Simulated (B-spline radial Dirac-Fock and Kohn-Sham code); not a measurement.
## Dipole and non-dipole photoemission parameters of Np 7s

System: atomic neptunium in the configuration [Rn] 5f4 6d1 7s2; threshold 5.64 eV (orbital energy of the model). Calculated with a B-spline atomic structure program, using Dirac-Hartree-Slater photoionisation with a Latter tail; cross sections with all multipoles, angular parameters from the dipole term and its interference with E2.

For linearly polarised light dσ/dΩ = σ/(4π) [1 + β P₂(cos θ) + (δ + γ cos²θ) sin θ cos φ], with θ from the polarisation vector and φ the angle between the beam and the projection of the electron momentum on the plane normal to the polarisation.

```csv
hν (eV),σ (kb),β,γ
52.6,22.3,-0.729,-0.064
54.1,21.3,-0.701,-0.068
60,18.2,-0.587,-0.078
64.9,16.1,-0.491,-0.081
80,12.1,-0.220,-0.072
88.7,10.5,-0.086,-0.061
122,7.06,0.315,-0.006
150,5.51,0.550,0.047
200,3.89,0.825,0.134
300,2.35,1.118,0.267
366,1.81,1.228,0.334
400,1.60,1.271,0.363
809,0.592,1.517,0.547
863,0.538,1.534,0.559
974,?,?,?
1000,0.432,1.569,0.582
1640,0.202,1.663,0.599
1820,0.172,1.680,0.591
2000,0.148,1.693,0.580
2120,0.135,1.702,0.571
2640,0.0943,1.730,0.522
4400,0.0399,1.780,0.318
5280,0.0291,1.795,0.223
6200,0.0220,1.806,0.136
6410,0.0208,1.809,0.117
8200,0.0133,1.824,-0.016
11000,0.00775,1.838,-0.144
12200,0.00637,1.843,-0.175
12600,0.00600,1.844,-0.183
14000,0.00490,1.848,-0.201
```

Question: Give the values at 974 eV.

Answer: σ = 0.450 kb, β = 1.563, γ = 0.578. For an s subshell δ is negligible.
